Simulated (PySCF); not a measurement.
**Structure elucidation problem**

An unknown has the formula C$_{4}$H$_{7}$FOSi. Its calculated NMR data are:

$^{1}$H NMR (400 MHz, computed): δ 3.93 (t, 3H), 2.59 (m, 2H), 1.25 (m, 2H).

$^{13}$C{$^{1}$H} NMR (computed): δ 254.1 (C), 124.1 (C), 31.8 (CH2), 11.9 (CH2).

No relativistic terms, in vacuum, single conformer, averaged over atoms made equivalent by symmetry, fast rotation or ring inversion. GFN2-xTB structure; shieldings: GIAO PBE0/pcSseg-1; PySCF 2.14.0 with density-fitted response routines.

Referencing at the same level of theory: $^{1}$H (31.72 ppm), $^{13}$C (186.93 ppm) against TMS.

Task: Which candidate is it?
A. O=C(/C=C/F)C[SiH3]
B. C/C=C(/[SiH3])C(=O)F
C. C#C[C@](C)(F)[SiH2]O
D. O=C=C(F)CC[SiH3]
E. C/C(C=O)=C\[SiH2]F
F. C=C1C[C@H]1O[SiH2]F

Result: D. 

1. Rings plus π bonds: 2 (no ring in the answer).
2. 4 carbon signals for 4 carbons: no two carbons are equivalent.
3. Carbon types of the structure: 2 × C, 2 × CH2, leaving 3 H on heteroatoms.
4. δC 254.1: central carbon of a ketene.
5. δC 124.1: terminal carbon of a ketene.
6. δC 31.8: allylic sp3 CH2; saturated and bonded to C and H only.
7. δC 11.9: sp3 CH2 bonded to Si; an electropositive neighbour leaves it electron-rich and shielded.
8. δH 2.59: hydrogen on an allylic sp3 CH2; allylic position.

The others: C#C[C@](C)(F)[SiH2]O would give 4 signals for carbon-bound and other non-exchanging H, not 3; C=C1C[C@H]1O[SiH2]F would give 7 signals for carbon-bound and other non-exchanging H, not 3; C/C(C=O)=C\[SiH2]F would give 4 signals for carbon-bound and other non-exchanging H, not 3; C/C=C(/[SiH3])C(=O)F has carbons computed at 182.5, 165.3, 128.2, 23.6, with a different DEPT pattern; O=C(/C=C/F)C[SiH3] would give 4 signals for carbon-bound and other non-exchanging H, not 3.

Splittings by $^{19}$F in the carbon and heteronuclear signals aren't shown, as no couplings were computed. Shifts are as computed. Against solution values, carbons near 30 ppm lie about +3 ppm off and those near 130 ppm about +5 ppm. Of 1309 compounds with measured shifts, 239 miss one by over three times the rms of a fit or turn the order of signals round; such compounds aren't used in these exercises. Multiplicities follow the n + 1 count of equivalent neighbours, as no J values were calculated; m marks all less simple cases, F and P coupling included.

Timing: 6 timed runs behind this (PBE0/pcSseg-1 NMR shielding; inputs of 14 atoms) took 18 to 55 s of wall time each (median 32 s), on one thread of various Arm Neoverse and Intel Xeon processors (where recorded). Some hosts were shared with other jobs, which can slow a run.
